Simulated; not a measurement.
Consider the substitution at a C–N bond: `C[N]([SiH3])[GeH3]` + `CCCCN` → `CCCCNC` + `[SiH3][NH][GeH3]`.

Program: an electronic-structure code. Geometries: PBE0-D4/def2-TZVP. ΔE: electronic, gas phase. CCSD(T)/CBS adds triple-zeta CCSD(T) − MP2 to the extrapolated MP2 energy (def2 sets, frozen cores). Functionals use def2-TZVPP. For Ge outer-core shells are correlated without core-valence functions, which leaves a few kJ/mol of doubt a bond. Scalar relativity is left out up to krypton. One conformer a species, not always the lowest.

`C[N]([SiH3])[GeH3]`:

Cartesian coordinates in Å:
```
C -0.573 0.755 1.192
N -0.076 0.126 -0.023
Si -1.173 -0.797 -0.970
Ge 1.754 0.077 -0.211
H -0.046 1.694 1.394
H -1.635 1.004 1.090
H -0.469 0.116 2.079
H -0.489 -1.181 -2.231
H -2.385 0.020 -1.261
H -1.649 -2.043 -0.295
H 2.273 1.519 -0.051
H 2.073 -0.489 -1.600
H 2.393 -0.800 0.887
```

`CCCCN`:

```xyz
16

C     0.913    1.103   -1.268
C    -0.425    1.023   -0.554
C    -0.337    0.442    0.852
C     0.173   -0.989    0.917
N    -0.664   -1.879    0.127
H     1.326    0.109   -1.456
H     1.646    1.664   -0.679
H     0.814    1.601   -2.235
H    -1.115    0.417   -1.147
H    -0.863    2.025   -0.488
H    -1.328    0.483    1.321
H     0.317    1.068    1.471
H     1.187   -1.036    0.509
H     0.252   -1.282    1.976
H    -0.296   -2.822    0.134
H    -1.598   -1.924    0.518
```

`CCCCNC`:

Z-matrix (Å, degrees):
```
C
C 1 1.519
H 1 1.092 2 111.4
H 1 1.095 2 111.3 3 -120.4
H 1 1.092 2 111.1 3 119.6
C 2 1.524 1 113.8 3 65.3
H 2 1.095 1 109.5 3 -173.2
H 2 1.094 1 109.2 3 -56.8
C 6 1.519 2 114.7 1 -60.3
H 6 1.097 2 109.2 1 177.3
H 6 1.096 2 109.7 1 61.6
N 9 1.447 6 111.8 2 -57.6
H 9 1.096 6 109.9 2 61.9
H 9 1.105 6 109.0 2 177.6
C 12 1.444 9 113.1 6 -178.6
H 12 1.013 9 109.4 6 -55.7
H 15 1.092 12 110.0 9 176.7
H 15 1.104 12 114.0 9 54.8
H 15 1.094 12 109.5 9 -65.4
```

`[SiH3][NH][GeH3]`:

Cartesian coordinates in Å:
```
Si -0.007 -1.563 -0.254
N -0.529 0.067 -0.409
Ge 0.210 1.558 0.373
H 1.441 -1.534 0.080
H -0.221 -2.299 -1.530
H -0.709 -2.332 0.816
H -1.444 0.219 -0.808
H 1.690 1.237 0.618
H -0.480 1.903 1.708
H 0.047 2.743 -0.594
```

| level | ΔE (kJ/mol) |
| --- | --- |
| B2PLYP | -15.8 |
| r2SCAN | -15.8 |

(1) What does CCSD(T)/CBS give? (An estimate is asked.)

Largest T1 diagnostic among the species: 0.011.

## Answers

(1) The calculation gave: -13.0 kJ/mol. The listed levels differ from it by -2.8, -2.8 kJ/mol.

In def2-TZVPP, CCSD(T) changes the Hartree–Fock value by +8.2 kJ/mol (the triples alone add +1.2 kJ/mol) and MP2 changes it by +8.9 kJ/mol. The D4 term adds +4.2 kJ/mol with B3LYP and +2.1 kJ/mol with PBE0; it sums over pairs of atoms, weighted by their polarisabilities, and B3LYP, whose exchange is more repulsive, gets the larger term.

B3LYP here is the variant with VWN-RPA as its local correlation; programs differ in this.

CCSD(T)/CBS has its own doubt, a few kJ/mol and more with outer-core shells, so smaller differences from it don't rank the levels.

Wall-clock times of runs on species here (10 to 19 atoms): PBE0-D4/def2-TZVPP single point (4 runs), 1.6 to 20 s each on 2 to 4 threads, plus one NVIDIA H100 GPU for one of the runs; PBE0-D4/def2-TZVP relaxation (4 runs), 10 s to 3 min each on 2 to 4 threads, plus one NVIDIA H100 GPU for one of the runs; CCSD(T)/def2-TZVPP single point (4 runs), 8 s to 8.2 min each on 2 to 4 threads, plus one NVIDIA H100 GPU for one of the runs; PBE0-D4/def2-TZVP vibrational analysis (2 runs), 2.2 to 9.5 min each on 2 to 4 threads. They ran on various AMD EPYC and Intel Xeon processors (where recorded). Some hosts and some GPUs were shared, and the program was a development build.
